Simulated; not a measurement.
Q: Charge is removed step by step from the 4s1/2 level of Rb2+, starting from [Ar] 3d10 4s2 4p5. All-electron calculation, Dirac Kohn-Sham, LDA (Slater exchange, Perdew-Wang correlation), spin-unpolarised, spherical densities, point nucleus; open shells are shared between the two j in proportion to 2j + 1. Program: a radial shooting solver on a logarithmic mesh with Libxc functionals. At the starting occupation the eigenvalue is -50.518 eV. Estimate the energy to remove one whole electron from this level, the eigenvalue at the end, and how far E(n) bends from a straight line.

A: Delta-SCF 57.678 eV; final eigenvalue -64.977 eV; the deviation from the straight line is -1.808 eV at 0.5 electron removed, the largest on the grid computed. Slater's transition state (half an electron removed) gives 57.644 eV. Integrating minus the eigenvalue over the occupation (Janak's theorem) gives 57.678 eV. The mean slope of the eigenvalue, de/dn, is 14.5 eV per electron.

Time and hardware: 5 timed runs behind this took 0.09 to 0.1 s of wall time each (median 0.09 s), on one thread (processor not recorded).
